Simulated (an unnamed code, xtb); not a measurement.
**Relative energy of two structures of CClCuO**

We compare X, a singlet given by its coordinates, with Y, a singlet given by its coordinates. Both are isolated molecules in the gas phase, relaxed with PBE0-D3(BJ)/def2-SVP.

X (Å):

```xyz
4

C     0.0000    0.0000   -2.3465
Cl    0.0000    0.0000    2.8173
Cu    0.0000    0.0000    0.7385
O     0.0000    0.0000   -1.2093
```

Close contacts (Å): C1–O4 1.14, Cl2–Cu3 2.08, Cu3–O4 1.95.

Y (Å):

```yaml
atoms:
  - { symbol: C, position_ang: [0.0000, 0.0000, -1.1447] }
  - { symbol: Cl, position_ang: [0.0000, 0.0000, 2.7521] }
  - { symbol: Cu, position_ang: [0.0000, 0.0000, 0.6670] }
  - { symbol: O, position_ang: [0.0000, 0.0000, -2.2744] }
```

Close contacts (Å): C1–Cu3 1.81, C1–O4 1.13, Cl2–Cu3 2.09.

Quicker runs give these differences E(Y) − E(X): GFN2-xTB −68.4 kJ/mol; r2SCAN-D4/def2-SVP −158.8 kJ/mol (at GFN2-xTB geometries).

Estimate E(Y) − E(X) at the level CCSD(T)/def2-TZVP.

Calculated at CCSD(T)/def2-TZVP: E(Y) − E(X) = −108.9 kJ/mol, so structure Y lies lower.

The same difference at several levels:

```csv
level,geometry,E(Y) − E(X) (kJ/mol),departure from the last row (kJ/mol),"job, with rough time for the two"
GFN2-xTB,GFN2-xTB,−68.4,+40.5,optimisation
r2SCAN-D4/def2-SVP,GFN2-xTB,−158.8,−50.0,"single point, 11 s"
PBE0-D3(BJ)/def2-SVP,PBE0-D3(BJ)/def2-SVP,−111.5,−2.7,"optimisation, 92 s"
HF/def2-TZVP,PBE0-D3(BJ)/def2-SVP,−25.9,+83.0,part of the CCSD(T) run
MP2/def2-TZVP,PBE0-D3(BJ)/def2-SVP,−146.2,−37.4,part of the CCSD(T) run
CCSD(T)/def2-TZVP,PBE0-D3(BJ)/def2-SVP,−108.9,,"single point, 1.9 min"
```

None of the levels shown reverses the order. The largest departure from CCSD(T)/def2-TZVP is that of HF/def2-TZVP, 83.0 kJ/mol.

With harmonic frequencies from PBE0-D3(BJ)/def2-SVP (ideal gas, rigid rotor, one conformer each, 298.15 K, 1 atm): the zero-point term adds +3.7 kJ/mol; ΔH is −106.9 and ΔG −102.3 kJ/mol.

The T1 diagnostic of structures X and Y is large, so the coupled-cluster value is less sure. The correlated steps freeze 12 core orbitals; the last core shell of Cu is correlated, in a basis made for valence electrons. Run with the unnamed code, xtb 6.7.1; the last row on 1 thread of AMD EPYC (Zen 3) on a shared host.

Wall time of the runs with 4 atoms in the input: unnamed code (9 runs), 5.1 s to 2.1 min each. They ran on one thread of AMD EPYC (Zen 3). The times give a sense of scale. The machines were shared with other jobs. The unnamed code was a development build.
